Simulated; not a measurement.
Reactions of FGeH3O, SMILES `[OH][GeH2][F]`.

Calculated with an electronic-structure code (gas phase, PBE0-D4/def2-TZVP geometries, no zero-point term in ΔE). CCSD(T)/CBS adds triple-zeta CCSD(T) − MP2 to the extrapolated MP2 energy (def2 sets, frozen cores). This one scheme is used for every species, atoms too. DFT in def2-TZVPP. B3LYP here is the variant with VWN-RPA as its local correlation; programs differ in this. No spin–orbit coupling; open shells (•) take unrestricted orbitals. Spin–orbit coupling would lower the free atoms: a little for F. For Ge, Se outer-core shells are correlated without core-valence functions, so the limit isn't a true one: a few kJ/mol of doubt a bond, and 10 to 20 or more in all where bonds break to atoms. Scalar relativity is left out up to krypton. One conformer a species, not always the lowest.

```tsv
reaction	B3LYP-D4 (eV)	r2SCAN-D4 (eV)	MP2/CBS(def2) (eV)	CCSD(T)/CBS(def2) (eV)
`[OH][GeH2][F]` + H₂O → `[OH][GeH2][OH]` + H–F	0.41	0.42	0.34	0.36
`[OH][GeH2][F]` → `[F][GeH2]`• + `[OH]`•	4.59	4.63	5.27	4.95
`[OH][GeH2][F]` + `CCCl` → `C[CH](Cl)[GeH2][F]` + H₂O	0.60	0.61	0.49	0.51
`[OH][GeH2][F]` → `[F][GeH]` + H₂O	1.43	1.75	1.73	1.59
`[OH][GeH2][F]` + silanol → `[OH][GeH2][O][SiH3]` + H–F	0.20	0.23	0.10	0.12
`[OH][GeH2][F]` → F• + `[OH][GeH2]`•	5.60	5.66	6.24	5.90
`[OH][GeH2][F]` + NH₃ → `[NH2][GeH2][OH]` + H–F	0.74	0.75	0.61	0.63
`[OH][GeH2][F]` + `[OH][GeH3]` → `[F][GeH2][O][GeH3]` + H₂O	-0.14	-0.11	-0.19	-0.19
`[OH][GeH2][F]` + `C[SiH](O)O` → `C[SiH](O)[O][GeH2][OH]` + H–F	0.14	0.17	0.06	0.07
`[OH][GeH2][F]` + `C[SeH]` → `C[Se][GeH2][F]` + H₂O	-0.26	-0.25	-0.32	-0.28
```

Largest T1 diagnostic: 0.015, for `[OH][GeH2]`•.

Wall-clock times of runs on species here (2 to 14 atoms): PBE0-D4/def2-TZVPP single point (20 runs), 0.15 to 6.5 s each on 2 to 4 threads, plus one NVIDIA H100 GPU for one of the runs; PBE0-D4/def2-TZVP vibrational analysis (16 runs), 0.8 s to 1.9 min each on 2 to 4 threads. They ran on various AMD EPYC, Arm Neoverse and Intel Xeon processors (where recorded). Some hosts and some GPUs were shared, so the times are rough. The program was a development build.
